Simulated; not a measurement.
The francium ion Fr2+ inside a hard spherical wall (all orbitals vanish at R), configuration held at [Hg] 6p5 and not refilled when levels cross. Method: scalar-relativistic Kohn-Sham, PBEsol, spin-polarised, spherical densities, point nucleus; open shells are filled with parallel spins first (spin-orbit coupling, left out, can overturn this in heavy ions); computed with a radial shooting solver on a logarithmic mesh with Libxc functionals. Eigenvalues in eV for spin up, with the zero of energy where the potential of the charges vanishes at infinity; a dash marks a level that is unbound or too diffuse for the functional's potential to be trusted. A positive occupied level is held by the wall or, in an anion where self-interaction has pushed it up, behind a barrier. The pressure on the wall is -dE/dV.

| R (bohr) | E (hartree) | kinetic (hartree) | e(5p) | e(5d) | e(6s) | e(6p) | e(7s, empty) | e(6d, empty) | pressure (GPa) |
|---|---|---|---|---|---|---|---|---|---|
| free | -24251.4695 | 27942.966 | -159.70 | -73.766 | -44.245 | -27.193 | -12.151 | -11.351 | 0 |
| 10 | -24251.4695 | 27942.966 | -159.70 | -73.766 | -44.245 | -27.193 | -12.142 | -11.348 | < 0.0001 |
| 8 | -24251.4695 | 27942.967 | -159.70 | -73.765 | -44.244 | -27.192 | -12.017 | -11.304 | 0.00194 |
| 4 | -24251.2669 | 27944.505 | -156.90 | -71.079 | -42.059 | -24.515 | 3.770 | -4.205 | 62.5 |
| 3 | -24249.7801 | 27952.527 | -147.89 | -62.656 | -33.727 | -12.925 | 45.558 | 16.420 | 948 |
| 2.5 | -24246.3320 | 27968.314 | -136.01 | -51.567 | -19.027 | 7.411 | 105.22 | 47.600 | 4430 |
| 1.5 | -24180.2703 | 28208.060 | -40.733 | 53.656 | 192.51 | 265.35 | 655.14 | 358.71 | 227000 |

Timing: 7 timed runs behind this needed 0.41 to 0.46 s of wall time each (median 0.42 s), on one thread (processor not recorded).
